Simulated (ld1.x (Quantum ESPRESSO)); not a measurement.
## Which change was made? (U, PAW)

```json
{
 "Element": "uranium (U)",
 "Generator": "ld1.x (Quantum ESPRESSO) 7.5",
 "Type": "PAW",
 "Functional": "PBE",
 "Relativity": "fully relativistic",
 "Frozen core": "[Xe] 4f14",
 "Valence charge": "24",
 "Reference configuration": "5d10 5f3 6s2 6p6 6d1 7s2 7p0",
 "Partial waves": "6s (bound): rcut 1.85, rcutus 2.15 bohr; 7s (bound): rcut 1.85, rcutus 2.15 bohr; 6p (bound): rcut 2.40, rcutus 3.05 bohr; 7p (bound, empty): rcut 2.40, rcutus 3.05 bohr; 5d (bound): rcut 1.15, rcutus 1.35 bohr; 6d (bound): rcut 1.15, rcutus 1.35 bohr; 5f (bound): rcut 1.70, rcutus 1.90 bohr; 5f channel at 1.05 Ry: rcut 1.70, rcutus 1.90 bohr",
 "Local potential": "all-electron potential smoothed inside 3.05 bohr (lloc = -1)",
 "Core correction": "Bessel-smoothed model core inside 1.35 bohr",
 "Augmentation charge": "BESSEL, radius 1.15 bohr"
}
```

Open shells are filled in proportion to 2j + 1 (rel_dist='average').

Cutoffs, loose and tight: the cutoffs (Ry, on a coarse ladder) from which the occupation-weighted sum of valence levels, in a spherical-Bessel basis at the reference potential, stays within 10 and 1 mRy of its value at 400 Ry. They do not see the model core or the augmentation charge, which bear on the density cutoff. Test errors are all-electron minus pseudo excitation energies from the reference, over the configurations 5d10 5f3 6s2 6p6 6d1 7s1 7p0; 5d10 5f3 6s2 6p6 6d1 7s0 7p0; 5d10 5f3 6s2 6p6 6d0 7s0 7p0; 5d10 5f3 6s2 6p6 6d1 7s0 7p1; 5d10 5f2 6s2 6p6 6d1 7s2 7p0; 5d10 5f2 6s2 6p6 6d2 7s2 7p0; 5d10 5f4 6s2 6p6 6d0 7s1 7p0; variants that change the core or the reference have their own tests.

The base gives: outcome: generated; bound ghosts: not determined; largest test error (meV): test run stopped at test 5 of 7 (negative rho), 4 before it not solved.

(1) After one change the result is: outcome: generated, overlap not positive; bound ghosts: not determined (overlap not positive); largest test error (meV): test run stopped at test 3 of 7 (negative rho), 2 before it not solved. Which change was it?
A. waves 6p (bound): rcut 1.96, rcutus 2.08 bohr; 7p (bound): rcut 1.96, rcutus 2.08 bohr
B. type RRKJ; waves now 6s (bound): rc 2.15 bohr; 6p (bound): rc 3.05 bohr; 5f (bound): rc 1.90 bohr; 5d (bound): rc 1.35 bohr; local potential the d channel; rho0 0.01
C. scalar-relativistic

Answers

(1) C. The others give: waves 6p (bound): rcut 1.96, rcutus 2.08 bohr; 7p (bound): rcut 1.96, rcutus 2.08 bohr → outcome: failed: new_paw_hamiltonian: negative rho | type RRKJ; waves now 6s (bound): rc 2.15 bohr; 6p (bound): rc 3.05 bohr; 5f (bound): rc 1.90 bohr; 5d (bound): rc 1.35 bohr; local potential the d channel; rho0 0.01 → outcome: failed: run_pseudo: Errors in PS-KS equation. A file whose overlap is not positive is unfit for use, and its test errors describe a broken file.

Run times: 4 timed runs behind this (2 unconverged or failed) lasted 1.2 to 12 s of wall time each, on one thread (processor not recorded).
